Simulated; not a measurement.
A nudged elastic band was laid between two geometries of C4H11Al + ClH (18 atoms, charge 0, multiplicity 1).

The calculation used RHF/6-31G* in the program.

* movable images: 5
* climbing image: yes
* spring: 5.0 eV/Å²
* optimiser: quadratic models (default)
* start path: through a guess of the saddle point
* force threshold: 0.05 eV/Å
* iteration limit: 60
* end points: relaxed

Image 0:

```xyz
18
Properties=species:S:1:pos:R:3
Al -0.049 0.472 -0.089
H -0.168 0.878 1.454
C 1.731 0.473 -0.966
H 1.822 -0.423 -1.582
H 1.747 1.298 -1.682
C 2.954 0.586 -0.040
H 3.887 0.605 -0.597
H 2.917 1.491 0.561
H 3.010 -0.252 0.650
C -1.727 0.205 -1.113
H -2.372 -0.472 -0.551
H -2.265 1.156 -1.113
C -1.590 -0.298 -2.560
H -2.556 -0.396 -3.050
H -0.990 0.378 -3.163
H -1.110 -1.272 -2.601
Cl 0.173 -2.509 1.141
H 0.058 -2.072 2.326
```

Image 6:

```xyz
18
Properties=species:S:1:pos:R:3
Al 0.240 -0.914 -0.621
H -0.537 1.413 3.007
C 1.893 -0.021 -1.219
H 2.368 -0.682 -1.949
H 1.622 0.870 -1.785
C 2.922 0.343 -0.133
H 3.813 0.790 -0.565
H 2.517 1.059 0.578
H 3.233 -0.530 0.432
C -1.565 -0.699 -1.385
H -1.923 -1.684 -1.685
H -2.237 -0.399 -0.579
C -1.699 0.282 -2.563
H -2.723 0.340 -2.921
H -1.399 1.288 -2.285
H -1.081 -0.015 -3.406
Cl 0.405 -2.302 0.989
H -0.377 0.708 3.113
```

Problem. Which bonds break or form, and what moves?

Solution. Bonds broken: Al1–H2, Cl17–H18. Bonds formed: Al1–Cl17, H2–H18. C4H11Al + ClH becomes C4H10AlCl + H2.

Problem. Give the energies along the band, and the barrier.

Solution. The run converged. The highest image is number 2 of 0 to 6, 0.121 eV above the first end and 1.697 eV above the last; the last end lies 1.577 eV below the first. A vibrational analysis at the climbing image gives one clearly imaginary mode, 240i cm⁻¹: a first-order saddle point. The orbitals stay closed-shell, which can raise the energy where a bond breaks towards radicals; this wasn't checked here.

| image | path coordinate (Å) | energy (eV) | Al1–H2 (Å) | Cl17–H18 (Å) | Al1–Cl17 (Å) |
| --- | --- | --- | --- | --- | --- |
| 0 | 0.00 | 0.000 | 1.60 | 1.27 | 3.23 |
| 1 | 1.39 | 0.014 | 1.60 | 1.27 | 3.36 |
| 2 | 2.78 | 0.121 | 1.60 | 1.27 | 3.33 |
| 3 | 4.75 | -0.577 | 2.28 | 2.28 | 2.27 |
| 4 | 6.71 | -1.417 | 3.26 | 3.04 | 2.14 |
| 5 | 8.68 | -1.560 | 4.03 | 3.52 | 2.13 |
| 6 | 10.64 | -1.577 | 4.38 | 3.77 | 2.13 |

Problem. What is the geometry of the highest image?

Solution. 
```xyz
18
Properties=species:S:1:pos:R:3:forces:R:3
Al -0.046 0.361 -0.069 0.01 0.00 0.00
H -0.150 0.695 1.492 0.00 0.00 -0.01
C 1.732 0.359 -0.948 -0.03 0.00 0.03
H 1.867 -0.621 -1.408 0.01 0.01 0.00
H 1.681 1.040 -1.798 0.01 0.01 0.00
C 2.959 0.704 -0.066 -0.01 -0.01 -0.05
H 3.680 -0.108 -0.055 0.01 0.01 0.00
H 3.477 1.583 -0.437 0.01 0.00 0.01
H 2.700 0.907 0.969 -0.01 0.00 0.00
C -1.732 0.118 -1.087 0.01 0.00 0.00
H -2.277 -0.720 -0.647 0.00 0.00 0.00
H -2.366 0.985 -0.892 0.00 0.00 0.00
C -1.609 -0.093 -2.605 -0.01 0.00 0.00
H -2.580 -0.218 -3.079 0.00 0.00 0.00
H -1.124 0.751 -3.089 0.00 0.00 0.00
H -1.021 -0.975 -2.842 0.00 0.00 0.00
Cl 0.179 -2.708 1.211 0.00 0.00 -0.01
H 0.102 -2.213 2.375 0.00 0.00 0.01
```

Problem. What are the harmonic wavenumbers there?

Solution. 240i, 20, 29, 53, 64, 93, 98, 101, 217, 223, 254, 361, 458, 545, 573, 648, 720, 751, 1002, 1035, 1044, 1054, 1099, 1130, 1332, 1341, 1368, 1376, 1563, 1564, 1596, 1608, 1644, 1647, 1655, 1659, 1953, 3147, 3159, 3173, 3176, 3180, 3186, 3195, 3235, 3240, 3243, 3258 cm⁻¹.

The run took 6.6 min on 2 threads of Arm Neoverse V1, with other jobs on the host, peak memory 0.31 GiB.
